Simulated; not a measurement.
Reactions of GeH₄Se, SMILES `[GeH3][SeH]`.

Program: an electronic-structure code. Geometries: PBE0-D4/def2-TZVP. ΔE: electronic, gas phase. CBS: MP2 limit from def2 TZ/QZ plus the TZ coupled-cluster correction, frozen cores. For Ge, Se outer-core shells are correlated without core-valence functions, which leaves a few kJ/mol of doubt a bond. Scalar relativity is left out up to krypton. One conformer a species, not always the lowest. Close contacts that the SMILES don't draw, and that count in the energies: Cl···Al 2.56 Å in `C[CH]([AlH2])[SiH2]Cl`.

```json
{"reaction": "`[GeH3][SeH]` + `Cl[Si]([SeH])([SeH])[SeH]` → `[SeH][Si]([SeH])([SeH])[SeH]` + `[Cl][GeH3]`", "MP2/CBS(def2) (kcal/mol)": "3.2", "CCSD(T)/CBS(def2) (kcal/mol)": "3.6"}
{"reaction": "`[GeH3][SeH]` + `CCCCC(C)CC` → `C[Se][GeH3]` + `CCCCCCC`", "MP2/CBS(def2) (kcal/mol)": "1.7", "CCSD(T)/CBS(def2) (kcal/mol)": "1.9"}
{"reaction": "`[GeH3][SeH]` + `BNC` → `B[N](C)[GeH3]` + H₂Se", "MP2/CBS(def2) (kcal/mol)": "13.5", "CCSD(T)/CBS(def2) (kcal/mol)": "13.4"}
{"reaction": "`[GeH3][SeH]` + `C[CH]([AlH2])[SiH2]Cl` → `C[CH]([AlH2])[GeH3]` + `Cl[SiH2][SeH]`", "MP2/CBS(def2) (kcal/mol)": "8.3", "CCSD(T)/CBS(def2) (kcal/mol)": "8.5"}
{"reaction": "`[GeH3][SeH]` + `CC=N` → `C/C=[N]\\[GeH3]` + H₂Se", "MP2/CBS(def2) (kcal/mol)": "15.3", "CCSD(T)/CBS(def2) (kcal/mol)": "15.3"}
{"reaction": "`[GeH3][SeH]` + `N[SiH2]C(N)[SiH3]` → `N[CH]([SiH3])[GeH3]` + `N[SiH2][SeH]`", "MP2/CBS(def2) (kcal/mol)": "-2.1", "CCSD(T)/CBS(def2) (kcal/mol)": "-1.4"}
{"reaction": "`[GeH3][SeH]` + `C#C[SiH2][AlH][SiH3]` → `[SiH3][Se][GeH3]` + `C#C[SiH2][AlH2]`", "MP2/CBS(def2) (kcal/mol)": "-12.5", "CCSD(T)/CBS(def2) (kcal/mol)": "-10.5"}
{"reaction": "`[GeH3][SeH]` + `CCN[SiH2]Cl` → `CC[N]([GeH3])[SiH2]Cl` + H₂Se", "MP2/CBS(def2) (kcal/mol)": "10.6", "CCSD(T)/CBS(def2) (kcal/mol)": "10.7"}
{"reaction": "`[GeH3][SeH]` + `[CH3][AlH][SiH2]F` → `F[SiH2][AlH][GeH3]` + `C[SeH]`", "MP2/CBS(def2) (kcal/mol)": "19.4", "CCSD(T)/CBS(def2) (kcal/mol)": "17.6"}
{"reaction": "`[GeH3][SeH]` + `F[SiH2]CC[SiH3]` → `[SiH3]C[CH2][GeH3]` + `F[SiH2][SeH]`", "MP2/CBS(def2) (kcal/mol)": "-0.9", "CCSD(T)/CBS(def2) (kcal/mol)": "-0.4"}
```

Largest T1 diagnostic: 0.015, for `C#C[SiH2][AlH][SiH3]`.

Wall times of runs on species here (3 to 26 atoms): PBE0-D4/def2-TZVP relaxation (29 runs), 3.7 s to 3.1 min each on 2 to 6 threads, plus one NVIDIA H100 GPU for 8 of the runs; PBE0-D4/def2-TZVP vibrational analysis (19 runs), 4.5 s to 4.1 min each on 2 to 4 threads, plus one NVIDIA H100 GPU for 3 of the runs. They ran on various AMD EPYC, Arm Neoverse and Intel Xeon processors (where recorded). Some hosts and some GPUs were shared, and the program was a development build.
